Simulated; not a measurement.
These are the eigenvalues of the occupied orbitals of an atom or ion with whole-number occupations (eV). All-electron calculation, non-relativistic Kohn-Sham, PBE, spin-polarised, spherical densities, point nucleus. Program: a radial shooting solver on a logarithmic mesh with Libxc functionals.

orbital  eigenvalue
1s up     -112550.5
1s down   -112541.0
2s up     -25428.60
2s down   -25420.99
2p up     -24946.55
2p down   -24936.22
3s up     -10714.10
3s down   -10680.65
3p up     -10530.98

Which element is it, and in what charge state? The configuration may be excited. Open shells, if any, are filled with parallel spins first.

Answer. Z = 94, plutonium, charge +80: Pu80+ in [Ne] 3s2 3p2. The list shows which subshells hold electrons but not how many an open one holds; the 1s level, -4136.2 hartree, gives Z - s = 91.0 by -(Z - s)^2/2, which with screening narrows Z to a few neighbours, and the depths of the outer levels then fix element, charge and occupations together.

The calculation behind this took 0.08 s on one thread (processor not recorded).
